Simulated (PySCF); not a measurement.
PySCF input for CHOS, SMILES [OH+]=C=S, charge +1, PBE0/def2-TZVPD. Coordinates come from a B3LYP-D3(BJ)/def2-TZVP optimisation. The isomer is the one that the SMILES or the coordinates give; other isomers of the formula were not compared.

```python
import numpy as np
from pyscf import gto, scf, dft, lo
from pyscf.data import radii
from pyscf.prop.polarizability import rks as pol

mol = gto.M(
    atom='''
    O    -0.10740817   -1.62482783    0.00000000
    C     0.00513239   -0.39888513    0.00000000
    S     0.00819003    1.09891603    0.00000000
    H     0.69743061   -2.19072302    0.00000000
    ''',
    basis='def2-TZVPD',
    charge=1,
    spin=0,
    symmetry=True,
    max_memory=1600,
    verbose=4,
)
mf = dft.RKS(mol, xc='pbe0').density_fit(auxbasis='def2-universal-jkfit')
mf.grids.level = 3
mf.conv_tol = 1e-10
mf.max_cycle = 100
mf.kernel()
mf.analyze()

# [left out here: the lines that compute and print the populations, bond orders and multipoles]
```

Program output:

```
[...]
MO #8 (A' #7), energy= -1.46013311119771 occ= 2
MO #9 (A' #8), energy= -1.12727716058669 occ= 2
MO #10 (A' #9), energy= -0.975811966768205 occ= 2
MO #11 (A' #10), energy= -0.791576517130153 occ= 2
MO #12 (A" #2), energy= -0.762021638387456 occ= 2
MO #13 (A' #11), energy= -0.745566021784519 occ= 2
MO #14 (A' #12), energy= -0.606000066259007 occ= 2
MO #15 (A" #3), energy= -0.587989328190892 occ= 2
MO #16 (A' #13), energy= -0.325817498114787 occ= 0
MO #17 (A" #4), energy= -0.301289851995568 occ= 0
MO #18 (A' #14), energy= -0.219104571010966 occ= 0
MO #19 (A' #15), energy= -0.156175104200289 occ= 0
MO #20 (A' #16), energy= -0.134717918270995 occ= 0
MO #21 (A" #5), energy= -0.100782760809421 occ= 0
MO #22 (A' #17), energy= -0.0988555311333157 occ= 0
MO #23 (A' #18), energy= -0.0775743746557095 occ= 0
MO #24 (A' #19), energy= -0.0685219626724176 occ= 0
MO #25 (A" #6), energy= -0.0662580818873177 occ= 0
MO #26 (A' #20), energy= -0.0583365569832216 occ= 0
MO #27 (A" #7), energy= -0.0534276499224653 occ= 0
MO #28 (A' #21), energy= -0.0159550389033264 occ= 0
MO #29 (A' #22), energy= -0.0050672949983443 occ= 0
MO #30 (A' #23), energy= 0.0175882983770088 occ= 0
MO #31 (A" #8), energy= 0.0320681279896586 occ= 0
MO #32 (A' #24), energy= 0.0419933654372247 occ= 0
MO #33 (A" #9), energy= 0.0507663921502868 occ= 0
MO #34 (A' #25), energy= 0.0615771719300478 occ= 0
MO #35 (A' #26), energy= 0.0716677069754937 occ= 0
MO #36 (A' #27), energy= 0.100405229790811 occ= 0
MO #37 (A" #10), energy= 0.123107474256914 occ= 0
MO #38 (A' #28), energy= 0.14040753849803 occ= 0
MO #39 (A" #11), energy= 0.146004529867936 occ= 0
MO #40 (A' #29), energy= 0.155244332182905 occ= 0
MO #41 (A' #30), energy= 0.168204865224291 occ= 0
MO #42 (A" #12), energy= 0.17167202061365 occ= 0
MO #43 (A' #31), energy= 0.180930929500054 occ= 0
MO #44 (A' #32), energy= 0.219024157779053 occ= 0
MO #45 (A" #13), energy= 0.236174767735825 occ= 0
MO #46 (A' #33), energy= 0.242753446689624 occ= 0
MO #47 (A' #34), energy= 0.247959252326099 occ= 0
MO #48 (A" #14), energy= 0.256728233620512 occ= 0
MO #49 (A' #35), energy= 0.271749651844967 occ= 0
MO #50 (A' #36), energy= 0.284256634396695 occ= 0
MO #51 (A" #15), energy= 0.317568100797263 occ= 0
MO #52 (A' #37), energy= 0.333336555733347 occ= 0
MO #53 (A" #16), energy= 0.347830113513899 occ= 0
MO #54 (A' #38), energy= 0.410645214871707 occ= 0
MO #55 (A' #39), energy= 0.458524643562636 occ= 0
MO #56 (A' #40), energy= 0.473115010845772 occ= 0
MO #57 (A" #17), energy= 0.484562271000767 occ= 0
MO #58 (A' #41), energy= 0.530929026836703 occ= 0
MO #59 (A' #42), energy= 0.572706430869305 occ= 0
MO #60 (A' #43), energy= 0.624432865803048 occ= 0
MO #61 (A" #18), energy= 0.651393759020047 occ= 0
MO #62 (A' #44), energy= 0.661047083176896 occ= 0
MO #63 (A" #19), energy= 0.668611761329046 occ= 0
MO #64 (A' #45), energy= 0.692847079852606 occ= 0
MO #65 (A' #46), energy= 0.756460680057742 occ= 0
MO #66 (A' #47), energy= 0.86583138445598 occ= 0
MO #67 (A" #20), energy= 0.923938753905125 occ= 0
MO #68 (A' #48), energy= 0.943484436899588 occ= 0
MO #69 (A' #49), energy= 0.981968902728124 occ= 0
MO #70 (A' #50), energy= 1.15703578821892 occ= 0
MO #71 (A" #21), energy= 1.3137483896595 occ= 0
MO #72 (A" #22), energy= 1.33076653700995 occ= 0
MO #73 (A' #51), energy= 1.33493120195522 occ= 0
MO #74 (A' #52), energy= 1.34001925543667 occ= 0
MO #75 (A" #23), energy= 1.3413521713917 occ= 0
MO #76 (A" #24), energy= 1.37152236923047 occ= 0
MO #77 (A' #53), energy= 1.37333271018333 occ= 0
MO #78 (A' #54), energy= 1.37993903782351 occ= 0
MO #79 (A" #25), energy= 1.38025344077717 occ= 0
MO #80 (A' #55), energy= 1.39990874443248 occ= 0
MO #81 (A' #56), energy= 1.45527384322671 occ= 0
MO #82 (A" #26), energy= 1.46530673010114 occ= 0
MO #83 (A' #57), energy= 1.52113763508382 occ= 0
MO #84 (A' #58), energy= 1.60652594544712 occ= 0
MO #85 (A" #27), energy= 1.66808817498208 occ= 0
MO #86 (A' #59), energy= 1.6786328981103 occ= 0
MO #87 (A' #60), energy= 1.7726036107934 occ= 0
MO #88 (A" #28), energy= 1.77620628987665 occ= 0
MO #89 (A' #61), energy= 1.84036795081014 occ= 0
MO #90 (A" #29), energy= 1.86710269312628 occ= 0
MO #91 (A' #62), energy= 1.92093955509439 occ= 0
MO #92 (A' #63), energy= 2.1412654038264 occ= 0
MO #93 (A' #64), energy= 2.21857404357954 occ= 0
MO #94 (A" #30), energy= 2.26420261460918 occ= 0
MO #95 (A' #65), energy= 2.30537260272622 occ= 0
MO #96 (A" #31), energy= 2.37915545465451 occ= 0
MO #97 (A' #66), energy= 2.38977174389859 occ= 0
MO #98 (A' #67), energy= 2.47772568758087 occ= 0
MO #99 (A' #68), energy= 2.5477248502624 occ= 0
MO #100 (A' #69), energy= 2.62365302128594 occ= 0
MO #101 (A" #32), energy= 2.68627910590239 occ= 0
MO #102 (A' #70), energy= 2.76981656358428 occ= 0
MO #103 (A" #33), energy= 2.78438487230251 occ= 0
MO #104 (A' #71), energy= 2.81351968670644 occ= 0
MO #105 (A" #34), energy= 2.8143678676727 occ= 0
MO #106 (A' #72), energy= 2.95148216296565 occ= 0
MO #107 (A" #35), energy= 3.02457092724252 occ= 0
MO #108 (A' #73), energy= 3.05103272270324 occ= 0
MO #109 (A' #74), energy= 3.19926685918857 occ= 0
MO #110 (A" #36), energy= 3.55129995410101 occ= 0
MO #111 (A' #75), energy= 3.68899176781514 occ= 0
MO #112 (A' #76), energy= 3.70452182389493 occ= 0
MO #113 (A' #77), energy= 4.24443193332955 occ= 0
MO #114 (A' #78), energy= 4.32785689123708 occ= 0
MO #115 (A" #37), energy= 4.91770500244025 occ= 0
MO #116 (A' #79), energy= 5.00857763269546 occ= 0
MO #117 (A" #38), energy= 5.24358136279741 occ= 0
MO #118 (A' #80), energy= 5.74446330473855 occ= 0
MO #119 (A" #39), energy= 5.94042678423992 occ= 0
MO #120 (A' #81), energy= 6.00059117884825 occ= 0
MO #121 (A' #82), energy= 6.13432558619493 occ= 0
MO #122 (A" #40), energy= 6.16616949966015 occ= 0
MO #123 (A' #83), energy= 6.3786479210142 occ= 0
MO #124 (A" #41), energy= 6.51943385497801 occ= 0
MO #125 (A' #84), energy= 6.820244965196 occ= 0
MO #126 (A' #85), energy= 6.88958918475993 occ= 0
MO #127 (A" #42), energy= 8.74913741071796 occ= 0
MO #128 (A' #86), energy= 8.78475901812497 occ= 0
MO #129 (A' #87), energy= 9.30304606771033 occ= 0
MO #130 (A' #88), energy= 20.7880319065209 occ= 0
MO #131 (A' #89), energy= 22.6508870940803 occ= 0
MO #132 (A' #90), energy= 43.8824307783794 occ= 0
 ** Mulliken pop on meta-lowdin orthogonal AOs  **
 ** Mulliken pop  **
pop of  0 O 1s            1.99995
pop of  0 O 2s            1.52466
pop of  0 O 3s            0.00356
pop of  0 O 4s            0.00174
pop of  0 O 5s            0.00151
pop of  0 O 6s            0.00056
pop of  0 O 2px           1.59856
pop of  0 O 2py           1.34455
pop of  0 O 2pz           1.71135
pop of  0 O 3px           0.00499
pop of  0 O 3py           0.00684
pop of  0 O 3pz           0.00466
pop of  0 O 4px           0.00132
pop of  0 O 4py           0.00174
pop of  0 O 4pz           0.00066
pop of  0 O 5px           0.00012
pop of  0 O 5py           0.00036
pop of  0 O 5pz           0.00002
pop of  0 O 3dxy          0.00299
pop of  0 O 3dyz          0.00150
pop of  0 O 3dz^2         0.00410
pop of  0 O 3dxz          0.00190
pop of  0 O 3dx2-y2       0.00656
pop of  0 O 4dxy          0.00018
pop of  0 O 4dyz          0.00007
pop of  0 O 4dz^2         0.00072
pop of  0 O 4dxz          0.00037
pop of  0 O 4dx2-y2       0.00088
pop of  0 O 5dxy          0.00031
pop of  0 O 5dyz          0.00048
pop of  0 O 5dz^2         0.00028
pop of  0 O 5dxz          0.00004
pop of  0 O 5dx2-y2       0.00022
pop of  0 O 4f-3          0.00067
pop of  0 O 4f-2          0.00002
pop of  0 O 4f-1          0.00035
pop of  0 O 4f+0          0.00023
pop of  0 O 4f+1          0.00028
pop of  0 O 4f+2          0.00010
pop of  0 O 4f+3          0.00026
pop of  1 C 1s            1.99991
pop of  1 C 2s            0.95823
pop of  1 C 3s            0.01043
pop of  1 C 4s            0.00199
pop of  1 C 5s            0.00073
pop of  1 C 6s            0.00037
pop of  1 C 2px           0.87728
pop of  1 C 2py           0.97749
pop of  1 C 2pz           0.86242
pop of  1 C 3px           0.00538
pop of  1 C 3py           0.00718
pop of  1 C 3pz           0.00487
pop of  1 C 4px           0.00144
pop of  1 C 4py           0.00261
pop of  1 C 4pz           0.00147
pop of  1 C 3dxy          0.00574
pop of  1 C 3dyz          0.00719
pop of  1 C 3dz^2         0.00175
pop of  1 C 3dxz          0.00000
pop of  1 C 3dx2-y2       0.00462
pop of  1 C 4dxy          0.00111
pop of  1 C 4dyz          0.00081
pop of  1 C 4dz^2         0.00009
pop of  1 C 4dxz          0.00005
pop of  1 C 4dx2-y2       0.00023
pop of  1 C 5dxy          0.00209
pop of  1 C 5dyz          0.00154
pop of  1 C 5dz^2         0.00040
pop of  1 C 5dxz          0.00002
pop of  1 C 5dx2-y2       0.00102
pop of  1 C 4f-3          0.00362
pop of  1 C 4f-2          0.00001
pop of  1 C 4f-1          0.00228
pop of  1 C 4f+0          0.00107
pop of  1 C 4f+1          0.00019
pop of  1 C 4f+2          0.00168
pop of  1 C 4f+3          0.00253
pop of  2 S 1s            1.99999
pop of  2 S 2s            1.99975
pop of  2 S 3s            1.73158
pop of  2 S 4s            0.00667
pop of  2 S 5s            0.00156
pop of  2 S 6s            0.00077
pop of  2 S 2px           1.99988
pop of  2 S 2py           1.99988
pop of  2 S 2pz           1.99990
pop of  2 S 3px           1.24173
pop of  2 S 3py           1.04271
pop of  2 S 3pz           1.37367
pop of  2 S 4px           0.00946
pop of  2 S 4py           0.01179
pop of  2 S 4pz           0.00950
pop of  2 S 5px           0.00005
pop of  2 S 5py           0.00324
pop of  2 S 5pz           0.00005
pop of  2 S 6px           0.00001
pop of  2 S 6py           0.00045
pop of  2 S 6pz           0.00001
pop of  2 S 7px           0.00002
pop of  2 S 7py           0.00010
pop of  2 S 7pz           0.00002
pop of  2 S 3dxy          0.01153
pop of  2 S 3dyz          0.01045
pop of  2 S 3dz^2         0.00325
pop of  2 S 3dxz          0.00000
pop of  2 S 3dx2-y2       0.00978
pop of  2 S 4dxy          0.00077
pop of  2 S 4dyz          0.00086
pop of  2 S 4dz^2         0.00006
pop of  2 S 4dxz          0.00000
pop of  2 S 4dx2-y2       0.00016
pop of  2 S 5dxy          0.00026
pop of  2 S 5dyz          0.00009
pop of  2 S 5dz^2         0.00040
pop of  2 S 5dxz          0.00000
pop of  2 S 5dx2-y2       0.00124
pop of  2 S 4f-3          0.00038
pop of  2 S 4f-2          0.00000
pop of  2 S 4f-1          0.00025
pop of  2 S 4f+0          0.00021
pop of  2 S 4f+1          0.00003
pop of  2 S 4f+2          0.00029
pop of  2 S 4f+3          0.00037
pop of  3 H 1s            0.52328
pop of  3 H 2s            0.00846
pop of  3 H 3s            0.00720
pop of  3 H 2px           0.00078
pop of  3 H 2py           0.00257
pop of  3 H 2pz           0.00082
pop of  3 H 3px           0.00091
pop of  3 H 3py           0.00171
pop of  3 H 3pz           0.00160
 [note: PySCF takes these on meta-Lowdin orbitals]
 ** Mulliken atomic charges  **
charge of    0O =     -0.22967
charge of    1C =      0.25017
charge of    2S =      0.52683
charge of    3H =      0.45267

WARN: System has nonzero charge 1; the dipole moment is origin-dependent.
Location of origin: [0. 0. 0.]

Dipole moment(X, Y, Z, Debye):  1.53225, -1.69145,  0.00000
Mulliken charges [-0.2232  0.7743 -0.0016  0.4505] spin [0. 0. 0. 0.]
lowdin charges [ 0.2312 -0.6402  1.188   0.221 ] spin [0. 0. 0. 0.]
meta_lowdin charges [-0.2297  0.2502  0.5268  0.4527] spin [0. 0. 0. 0.]
IAO charges [-0.2618  0.218   0.5656  0.4781] spin [0. 0. 0. 0.]
bond order O1-C2: Mayer 1.516, Wiberg (Lowdin) 2.523
bond order O1-S3: Mayer 0.235, Wiberg (Lowdin) 0.553
bond order C2-S3: Mayer 2.150, Wiberg (Lowdin) 3.203
bond order O1-H4: Mayer 0.742, Wiberg (Lowdin) 0.953
bond order C2-H4: Mayer 0.030, Wiberg (Lowdin) 0.213
dipole / D [ 1.5322 -1.6915  0.    ] traceless quadrupole (Buckingham) / D A [[-5.4727 -5.8027  0.    ]
 [-5.8027 13.4936  0.    ]
 [ 0.      0.     -8.0209]]
ESP charges [-0.062   0.0554  0.5305  0.4761]
Isotropic polarizability 28.9046580049
Polarizability anisotropy 25.4158414348
```

The run converged.

Cost: around 9 core-seconds (rough).
